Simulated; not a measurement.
Reactions of CH8GeSSi, SMILES `[SiH3][GeH2][CH2]S`.

Computed with an electronic-structure code on PBE0-D4/def2-TZVP structures; ΔE is electronic, products minus reactants. CCSD(T)/CBS is the MP2 limit (def2-TZVPP, def2-QZVPP) plus CCSD(T) − MP2 in def2-TZVPP, frozen cores. This one scheme is used for every species. Functionals use def2-TZVPP. For Ga, Ge outer-core shells are correlated without core-valence functions, which leaves a few kJ/mol of doubt a bond. Scalar relativity is left out up to krypton. Each species was taken in one conformer, which may not be the lowest.

| reaction | CCSD/CBS(def2) (kcal/mol) | ωB97X-V (kcal/mol) | CCSD(T)/CBS(def2) (kcal/mol) |
| --- | --- | --- | --- |
| `[SiH3][GeH2][CH2]S` → `[SiH3]S[CH2][GeH3]` | -8.7 | -8.5 | -8.7 |
| `[SiH3][GeH2][CH2]S` + H–F → `[F][GeH2][SiH3]` + CH₃SH | -14.5 | -17.6 | -13.3 |
| `[SiH3][GeH2][CH2]S` + `[OH][Ga]([OH])[Cl]` → `[OH][Ga]([Cl])[O][SiH3]` + `S[CH2][GeH3]` | -19.7 | -18.8 | -18.7 |
| `[SiH3][GeH2][CH2]S` + `B[SiH2]N` → `B[SiH2]N[SiH3]` + `S[CH2][GeH3]` | -8.8 | -8.3 | -8.3 |
| `[SiH3][GeH2][CH2]S` + `CC(N)=S` → `[CH3][GeH2][CH2]S` + `NC([SiH3])=S` | 2.4 | 3.3 | 2.0 |

Largest T1 diagnostic: 0.018, for `NC([SiH3])=S`.

Wall-clock times of runs on species here (2 to 12 atoms): PBE0-D4/def2-TZVPP single point (13 runs), 0.15 to 6.5 s each; PBE0-D4/def2-TZVP vibrational analysis (11 runs), 1.2 s to 4.1 min each. They ran on 2 to 4 threads of various AMD EPYC, Arm Neoverse and Intel Xeon processors (where recorded). Some hosts were shared, so the times are rough. The program was a development build.
